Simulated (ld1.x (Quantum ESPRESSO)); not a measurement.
**Building the TM semilocal potential for nickel (Wu–Cohen, scalar-relativistic).**

nickel (Ni), norm-conserving Troullier–Martins (semilocal form), made with ld1.x (Quantum ESPRESSO) 7.5 (Wu–Cohen, scalar-relativistic). Core [Ne], reference 3s2 3p6 3d8 4s2 4p0. Waves: 3p (bound): rc 0.95 bohr; 3d (bound): rc 1.60 bohr; 3s (bound): rc 1.20 bohr. Local part: the s channel. Core correction: none.

Occupied shells without a wave of their own: 4s. They enter only through the test configuration that unscreens the potential.

All-electron outer shells of the reference configuration (Wu–Cohen, scalar-relativistic, ld1.x):

| shell | level (eV) | outermost node (bohr) | outermost maximum (bohr) |
| --- | --- | --- | --- |
| 2s | -981.39 | 0.07 | 0.21 |
| 2p | -844.73 | – | 0.16 |
| 3s | -110.84 | 0.30 | 0.64 |
| 3p | -71.31 | 0.27 | 0.65 |
| 3d | -8.91 | – | 0.63 |
| 4s | -5.68 | 0.92 | 2.24 |
| 4p | -1.18 | 1.00 | 3.14 |

Task: Estimate the cutoffs (Ry, on a coarse ladder) from which the occupation-weighted sum of valence levels, in a spherical-Bessel basis at the reference potential, stays within 10 and 1 mRy of its value at 400 Ry.

Result: 140 Ry and 200 Ry.

Task: Tests: 3s2 3p6 3d8 4s1 4p0; 3s2 3p6 3d8 4s0 4p0; 3s2 3p6 3d7 4s0 4p0; 3s2 3p6 3d7 4s2 4p0; 3s2 3p6 3d8 4s0 4p1; 3s2 3p6 3d7 4s2 4p1; 3s2 3p6 3d6 4s0 4p0. Which has the largest error in its energy relative to the reference configuration, and how large is it?

Result: 3s2 3p6 3d6 4s0 4p0, with -6917 meV (all-electron minus pseudo) on +121.65 eV.

Run time: the calculation behind this took 4.5 s of wall time on one thread (processor not recorded).
